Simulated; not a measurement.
The numbers below are computed, except where a source is named.
The plutonium ion Pu4+, configuration [Rn] 5f3.75 6d0.25 (fractional occupations, a model configuration).

Level of theory: Dirac Kohn-Sham, PBE, spin-unpolarised, spherical densities, point nucleus; open shells fill j = l - 1/2 first (a radial shooting solver on a logarithmic mesh with Libxc functionals).

Energy parts (eV):
part                       energy
total                  -807886.55
kinetic                1004068.60
electron-nucleus      -2094845.77
Hartree                 296413.20
exchange-correlation    -13522.58

Orbitals (lengths in bohr, moments of r in powers of bohr; <r^-3> diverges for s and p1/2; r(90%) holds 90 % of the orbital's charge):
orbital  occ.  eigenvalue (eV)  r(90%)  <r^-3>
1s1/2       2        -122147.4  0.0245       -
2s1/2       2        -23033.13  0.0866       -
2p1/2       2        -22218.77  0.0749       -
2p3/2       4        -17953.81  0.0889   38210
3s1/2       2        -5886.885   0.210       -
3p1/2       2        -5518.305   0.202       -
3p3/2       4        -4529.924   0.229    9568
3d3/2       4        -3954.436   0.204    1706
3d5/2       6        -3756.526   0.211    1296
4s1/2       2        -1551.163   0.442       -
4p1/2       2        -1384.339   0.445       -
4p3/2       4        -1123.808   0.497    2555
4d3/2       4        -860.6643   0.503   429.5
4d5/2       6        -813.1216   0.518   317.3
4f5/2       6        -467.0073   0.523   79.40
4f7/2       8        -454.3834   0.530   74.10
5s1/2       2        -380.9614   0.902       -
5p1/2       2        -315.1893   0.943       -
5p3/2       4        -251.7382    1.05   620.3
5d3/2       4        -155.6571    1.20   87.49
5d5/2       6        -146.1433    1.24   63.76
6s1/2       2         -89.9163    1.95       -
6p1/2       2         -69.9380    2.16       -
6p3/2       4         -58.4092    2.44   110.1
5f5/2    3.75         -44.2979    1.89   8.260
5f7/2       0         -43.0460    1.93   7.567
6d3/2    0.25         -34.5130    3.22   10.83
6d5/2       0         -33.3428    3.32   7.881
7s1/2       0         -31.6263    4.11       -
7p1/2       0         -26.0100    4.62       -
7p3/2       0         -23.4292    5.05   26.04

The highest occupied level is 6d3/2 at -34.513 eV. The configuration is held as typed, so some empty levels lie below it. The density falls to 0.001 e/bohr^3 at r = 3.42 bohr. Summed over all electrons, <r^2> = 47.45 bohr^2, which gives a Langevin (diamagnetic) susceptibility term of -37.6 x 10^-6 cm^3/mol.

Run on one thread of a shared host, so times are rough (Arm Neoverse V2): 0.23 s of CPU time, 0.23 s wall, 15 iterations on 2554 mesh points.
